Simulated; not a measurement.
The structure below was handed to an optimiser as a first guess. [BH2]+ (intended: bonds B1–H2, B1–H3), every atom displaced at random, sigma 0.10 A.

```xyz
3

B      0.0333     0.0110     0.0121
H     -1.2375    -0.0523    -0.0136
H      1.2041     0.0412     0.0015
```
Charge +1, spin multiplicity 1.

### Question
What does the optimisation end at, by PBE/cc-pVTZ, restricted?

### Answer
After 5 energy evaluations the energy has fallen by 2.06 kcal/mol and the intended bonds are there. The end point (D∞h): minimum.

Final geometry:
Distances (Å): B1–H2 1.185, B1–H3 1.185; angles (°): H2–B1–H3 180.0.

Bonds are judged by distance (1.2 times the sum of covalent radii, 1.32 for bridging hydrogen, 1.5 where pieces are held stiffly; atoms across a flat four-ring of two O, N, S or halogen bridges, and doubly bridged s-block atoms, are not joined).
